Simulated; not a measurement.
Reactions of C2H6O3Si (`O=CO[SiH2]CO`).

Computed with an electronic-structure code on PBE0-D4/def2-TZVP structures; ΔE is electronic, products minus reactants. CCSD(T)/CBS is the MP2 limit (def2-TZVPP, def2-QZVPP) plus CCSD(T) − MP2 in def2-TZVPP, frozen cores. This one scheme is used for every species. DFT in def2-TZVPP. B3LYP here is the variant with VWN-RPA as its local correlation; programs differ in this. For Ge, Se outer-core shells are correlated without core-valence functions, which leaves a few kJ/mol of doubt a bond. Scalar relativity is left out up to krypton. One conformer a species, not always the lowest.

```json
{"reaction": "`O=CO[SiH2]CO` + `[CH3][GeH2][SeH]` → `OC[SiH2][SeH]` + `[CH3][GeH2][O]C=O`", "ωB97X-V (kJ/mol)": "39", "CCSD/CBS(def2) (kJ/mol)": "43", "B2PLYP (kJ/mol)": "42", "B3LYP-D4 (kJ/mol)": "42", "CCSD(T)/CBS(def2) (kJ/mol)": "41"}
{"reaction": "`O=CO[SiH2]CO` + silanol → `O=CO[SiH2][SiH2]O` + CH₃OH", "ωB97X-V (kJ/mol)": "-17", "CCSD/CBS(def2) (kJ/mol)": "-14", "B2PLYP (kJ/mol)": "-14", "B3LYP-D4 (kJ/mol)": "-21", "CCSD(T)/CBS(def2) (kJ/mol)": "-16"}
{"reaction": "`O=CO[SiH2]CO` → `O=COCO` + `[SiH2]`", "ωB97X-V (kJ/mol)": "343", "CCSD/CBS(def2) (kJ/mol)": "338", "B2PLYP (kJ/mol)": "333", "B3LYP-D4 (kJ/mol)": "333", "CCSD(T)/CBS(def2) (kJ/mol)": "340"}
{"reaction": "`O=CO[SiH2]CO` + `O[SiH2][SiH2]F` → `OC[SiH2][SiH2]O` + `O=CO[SiH2]F`", "ωB97X-V (kJ/mol)": "-14", "CCSD/CBS(def2) (kJ/mol)": "-15", "B2PLYP (kJ/mol)": "-15", "B3LYP-D4 (kJ/mol)": "-14", "CCSD(T)/CBS(def2) (kJ/mol)": "-16"}
{"reaction": "`O=CO[SiH2]CO` + `BN` → `BN[SiH2]CO` + `O=CO`", "ωB97X-V (kJ/mol)": "46", "CCSD/CBS(def2) (kJ/mol)": "47", "B2PLYP (kJ/mol)": "47", "B3LYP-D4 (kJ/mol)": "46", "CCSD(T)/CBS(def2) (kJ/mol)": "46"}
{"reaction": "`O=CO[SiH2]CO` + SiH₄ → `O=CO[SiH2][SiH3]` + CH₃OH", "ωB97X-V (kJ/mol)": "-8", "CCSD/CBS(def2) (kJ/mol)": "-8", "B2PLYP (kJ/mol)": "-6", "B3LYP-D4 (kJ/mol)": "-10", "CCSD(T)/CBS(def2) (kJ/mol)": "-9"}
{"reaction": "`O=CO[SiH2]CO` + silanol → `OC[SiH2]O[SiH3]` + `O=CO`", "ωB97X-V (kJ/mol)": "-30", "CCSD/CBS(def2) (kJ/mol)": "-29", "B2PLYP (kJ/mol)": "-29", "B3LYP-D4 (kJ/mol)": "-32", "CCSD(T)/CBS(def2) (kJ/mol)": "-28"}
{"reaction": "`O=CO[SiH2]CO` + `O=CO` → `O=COCO` + `O=CO[SiH3]`", "ωB97X-V (kJ/mol)": "20", "CCSD/CBS(def2) (kJ/mol)": "26", "B2PLYP (kJ/mol)": "21", "B3LYP-D4 (kJ/mol)": "23", "CCSD(T)/CBS(def2) (kJ/mol)": "24"}
{"reaction": "`O=CO[SiH2]CO` → `C=C[Si](O)(O)O`", "ωB97X-V (kJ/mol)": "-304", "CCSD/CBS(def2) (kJ/mol)": "-343", "B2PLYP (kJ/mol)": "-321", "B3LYP-D4 (kJ/mol)": "-314", "CCSD(T)/CBS(def2) (kJ/mol)": "-340"}
{"reaction": "`O=CO[SiH2]CO` → `O=C[SiH](O)CO`", "ωB97X-V (kJ/mol)": "44", "CCSD/CBS(def2) (kJ/mol)": "36", "B2PLYP (kJ/mol)": "43", "B3LYP-D4 (kJ/mol)": "41", "CCSD(T)/CBS(def2) (kJ/mol)": "36"}
```

Largest T1 diagnostic: 0.016, for `O=CO`.

Wall times of runs on species here (3 to 13 atoms): PBE0-D4/def2-TZVPP single point (21 runs), 0.25 to 9.5 s each on 2 to 4 threads, plus one NVIDIA H100 GPU for one of the runs; B3LYP-D4/def2-TZVPP single point (21 runs), 0.3 to 13 s each on 2 to 4 threads, plus one NVIDIA H100 GPU for one of the runs; CCSD(T)/def2-QZVPP single point (6 runs), 2.1 s to 8 min each on 2 threads, plus one NVIDIA H100 GPU for one of the runs; MP2/def2-QZVPP single point (15 runs), 3.3 to 72 s each on 2 to 4 threads, plus one NVIDIA H100 GPU for one of the runs; PBE0-D4/def2-TZVP vibrational analysis (15 runs), 0.9 s to 4.2 min each on 2 to 4 threads; CCSD(T)/def2-TZVPP single point (21 runs), 0.35 s to 6.7 min each on 2 to 4 threads, plus one NVIDIA H100 GPU for 2 of the runs. They ran on various AMD EPYC, Arm Neoverse and Intel Xeon processors (where recorded). Some hosts and some GPUs were shared with other jobs. The program was a development build.
